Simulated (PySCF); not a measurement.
C₄H₃Br. Atoms are numbered in the order given.

```xyz
8

C      1.0078     2.6774     0.0000
C      0.2601     1.7214     0.0000
C     -0.5994     0.5908     0.0000
C     -1.9395     0.6322     0.0000
Br     0.3127    -1.1022     0.0000
H      1.6668     3.5253     0.0000
H     -2.4482     1.5991     0.0000
H     -2.5393    -0.2789     0.0000
```
Charge 0, spin multiplicity 1.

Geometry optimised at B3LYP-D3(BJ)/def2-SVP.

The numbers are results of PySCF with PBE/def2-TZVP, not measurements.

Atomic charges (e):

```json
[
 {"atom": "C1", "IAO": "-0.20", "Mulliken": "-0.09", "meta-Löwdin": "-0.17"},
 {"atom": "C2", "IAO": "-0.02", "Mulliken": "0.05", "meta-Löwdin": "-0.03"},
 {"atom": "C3", "IAO": "-0.05", "Mulliken": "-0.06", "meta-Löwdin": "0.00"},
 {"atom": "C4", "IAO": "-0.30", "Mulliken": "-0.29", "meta-Löwdin": "-0.25"},
 {"atom": "Br5", "IAO": "0.02", "Mulliken": "-0.07", "meta-Löwdin": "-0.02"},
 {"atom": "H6", "IAO": "0.21", "Mulliken": "0.17", "meta-Löwdin": "0.18"},
 {"atom": "H7", "IAO": "0.18", "Mulliken": "0.14", "meta-Löwdin": "0.15"},
 {"atom": "H8", "IAO": "0.17", "Mulliken": "0.15", "meta-Löwdin": "0.14"}
]
```

Give the Mayer and Wiberg (Löwdin basis) orders of the bonds. (The exact figures need the calculation; the answer reports its results.)


| bond | Mayer | Wiberg |
|---|---|---|
| C1–C2 | 2.58 | 2.85 |
| C2–C3 | 1.19 | 1.36 |
| C3–C4 | 1.80 | 2.02 |
| C3–Br5 | 1.10 | 1.51 |
| C1–H6 | 0.99 | 0.92 |
| C4–H7 | 0.93 | 0.87 |
| C4–H8 | 0.94 | 0.88 |
